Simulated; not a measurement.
The same group exchange along the group O, S, Se.

Calculated with an electronic-structure code (gas phase, PBE0-D4/def2-TZVP geometries, no zero-point term in ΔE). CBS: MP2 limit from def2 TZ/QZ plus the TZ coupled-cluster correction, frozen cores. This one scheme is used for every species. DFT in def2-TZVPP. B3LYP here is the variant with VWN-RPA as its local correlation; programs differ in this. For Se outer-core shells are correlated without core-valence functions, which leaves a few kJ/mol of doubt a bond. Scalar relativity is left out up to krypton. One conformer a species, not always the lowest.

```json
{"reaction": "`CBC=O` + `C[SiH2]C` → `CBC[SiH2]C` + `C=O`", "CCSD(T)/CBS(def2) (eV)": "?"}
{"reaction": "`CBC=S` + `C[SiH2]C` → `CBC[SiH2]C` + `C=S`", "CCSD(T)/CBS(def2) (eV)": "0.01"}
{"reaction": "`CBC=[Se]` + `C[SiH2]C` → `CBC[SiH2]C` + `C=[Se]`", "CCSD(T)/CBS(def2) (eV)": "0.09"}
```

(1) Fill in the missing values. (An estimate is asked.)

Largest T1 diagnostic: 0.019, for `CBC=S`.

## Answers

(1) The calculation gave: `CBC=O` + `C[SiH2]C` → `CBC[SiH2]C` + `C=O`: -0.26 eV.

Wall-clock times of runs on species here (4 to 16 atoms): PBE0-D4/def2-TZVPP single point (8 runs), 0.35 to 7 s each; PBE0-D4/def2-TZVP vibrational analysis (7 runs), 4 s to 5.1 min each. They ran on 2 to 4 threads of various AMD EPYC and Arm Neoverse processors (where recorded). Some hosts were shared, and the program was a development build.
